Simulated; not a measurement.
Species: Mt. Configuration: [Rn] 5f14 6d7 7s2 (a chosen configuration; the ground configuration is not known). Method: non-relativistic Kohn-Sham, BLYP, spin-polarised, spherical densities, point nucleus; open shells are filled with parallel spins first (spin-orbit coupling, left out, can overturn this in heavy ions); relativity is left out, which matters for an element this heavy; computed with a radial shooting solver on a logarithmic mesh with Libxc functionals.

Unscreened Slater integrals over Kohn-Sham orbitals (cm^-1). They are taken over the spin-up orbitals.

F0(7s,7s): 56213
F0(7s,6d): 68123
G2(7s,6d): 12504
F0(7s,6p): 70716
G1(7s,6p): 3920.5
F0(6d,6d): 107350
F2(6d,6d): 56622
F4(6d,6d): 37725
F0(6d,6p): 121770
F2(6d,6p): 61656
G1(6d,6p): 73775
G3(6d,6p): 46150
F0(6p,6p): 145060
F2(6p,6p): 79707

Derived for the open shells (J is the average intra-shell exchange parameter used in DFT+U). 6d: Racah B = F2/49 - 5 F4/441 = 727.8 cm^-1, C = 35 F4/441 = 2994 cm^-1, C/B = 4.11, F4/F2 = 0.666, J = (F2 + F4)/14 = 6739 cm^-1.

Run time: the calculation behind this took 0.3 s on one thread (processor not recorded).
